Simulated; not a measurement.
Computed with an electronic-structure code on PBE0-D4/def2-TZVP structures; ΔE is electronic, products minus reactants. CCSD(T)/CBS adds triple-zeta CCSD(T) − MP2 to the extrapolated MP2 energy (def2 sets, frozen cores). This one scheme is used for every species. DFT in def2-TZVPP. def2 core potentials past Kr. For Ga, Sb outer-core shells are correlated without core-valence functions, which leaves a few kJ/mol of doubt a bond. Scalar relativity is left out up to krypton. One conformer a species, not always the lowest.

Reaction (ligand exchange at a Ga–C bond): `N=[C](O)[GaH2]` + `[OH][SbH2]` → `[GaH2][O][SbH2]` + `N=CO`

```
      level  ΔE (kcal/mol)
LDA (SPW92)          -20.6
    ωB97M-V          -21.4
```

What does CCSD(T)/CBS give? (Estimate.)

The program gave: -21.9 kcal/mol. The listed levels differ from it by 1.3, 0.5 kcal/mol.

What do rigid-rotor, harmonic-oscillator terms from PBE0-D4/def2-TZVP frequencies (298.15 K, 1 bar) make of the CCSD(T)/CBS value? (An estimate is asked.)

The calculation gave: ΔZPE = +0.7 kcal/mol, ΔH = -21.4 kcal/mol, ΔS = -2 J/(mol·K), ΔG = -21.3 kcal/mol. Modes under 50 cm⁻¹ make the entropy rough.

Largest T1 diagnostic among the species: 0.016.

At CCSD(T), def2-SVP lies −4.6 kcal/mol from the extrapolated value and def2-TZVPP −0.7 kcal/mol. In def2-TZVPP, CCSD(T) changes the Hartree–Fock value by +2.6 kcal/mol (the triples alone add +0.2 kcal/mol) and MP2 changes it by +1.8 kcal/mol.

CCSD(T)/CBS has its own doubt, a few kJ/mol and more with outer-core shells, so smaller differences from it don't rank the levels.

Wall times of runs on species here (5 to 8 atoms): PBE0-D4/def2-TZVPP single point (4 runs), 0.85 to 3.8 s each; B97M-V/def2-TZVPP single point (4 runs), 3.3 to 10 s each; PBE0-D4/def2-TZVP relaxation (4 runs), 8 s to 2 min each; PBE0-D4/def2-TZVP vibrational analysis (4 runs), 23 s to 2.3 min each. They ran on 2 threads of various Arm Neoverse and Intel Xeon processors. The hosts were shared with other jobs. The program was a development build.
